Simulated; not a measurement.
All-electron atom: the ruthenium ion Ru+ in [Kr] 4d7.

All-electron calculation, scalar-relativistic Kohn-Sham, r2SCAN, spin-unpolarised, spherical densities, finite nucleus; meta-GGA in the generalised Kohn-Sham scheme; Fermi nuclear charge, rms radius 4.4809 fm. Program: a radial shooting solver on a logarithmic mesh with Libxc functionals.

Energy parts (hartree):
| part | energy |
|---|---|
| total | -4531.03862 |
| kinetic | 4685.57670 |
| electron-nucleus | -10918.65423 |
| Hartree | 1835.73554 |
| exchange-correlation | -133.69663 |

Orbitals (lengths in bohr, moments of r in powers of bohr; <r^-3> diverges for s and p1/2):
[
 {"orbital": "1s", "occ.": "2", "eigenvalue (hartree)": "-808.1362", "<r^4>": "5.921e-06", "<r^-3>": "-", "<1/r>": "45.87"},
 {"orbital": "2s", "occ.": "2", "eigenvalue (hartree)": "-116.8947", "<r^4>": "0.001076", "<r^-3>": "-", "<1/r>": "10.38"},
 {"orbital": "2p", "occ.": "6", "eigenvalue (hartree)": "-104.6215", "<r^4>": "0.0007725", "<r^-3>": "3001", "<1/r>": "10.06"},
 {"orbital": "3s", "occ.": "2", "eigenvalue (hartree)": "-21.00933", "<r^4>": "0.05261", "<r^-3>": "-", "<1/r>": "3.606"},
 {"orbital": "3p", "occ.": "6", "eigenvalue (hartree)": "-16.93906", "<r^4>": "0.05745", "<r^-3>": "516.4", "<1/r>": "3.428"},
 {"orbital": "3d", "occ.": "10", "eigenvalue (hartree)": "-10.40800", "<r^4>": "0.05965", "<r^-3>": "69.24", "<1/r>": "3.193"},
 {"orbital": "4s", "occ.": "2", "eigenvalue (hartree)": "-3.15461", "<r^4>": "2.138", "<r^-3>": "-", "<1/r>": "1.334"},
 {"orbital": "4p", "occ.": "6", "eigenvalue (hartree)": "-2.02730", "<r^4>": "3.445", "<r^-3>": "76.79", "<1/r>": "1.189"},
 {"orbital": "4d", "occ.": "7", "eigenvalue (hartree)": "-0.45940", "<r^4>": "22.12", "<r^-3>": "5.482", "<1/r>": "0.8296"}
]

The highest occupied level is 4d at -12.501 eV. The electron density at the nucleus is 1.124e+05 e/bohr^3 (large components only). For comparison, the ionisation energy in NIST's Atomic Spectra Database is 16.8 eV (semi-empirical). In exact Kohn-Sham theory the highest level is minus the ionisation energy, but local and semilocal functionals leave it too shallow, through self-interaction and a potential that decays too fast; potentials with the right tail come closer. The density falls to 0.001 e/bohr^3 at r = 3.81 bohr.

Run on one thread of a shared host, so times are rough (Arm Neoverse V2): 0.08 s of CPU time, 0.08 s wall, 12 iterations on 2259 mesh points.

Beside tabulated values, note that spin-unpolarised runs miss the spin-polarisation part of the exchange energy of open shells.
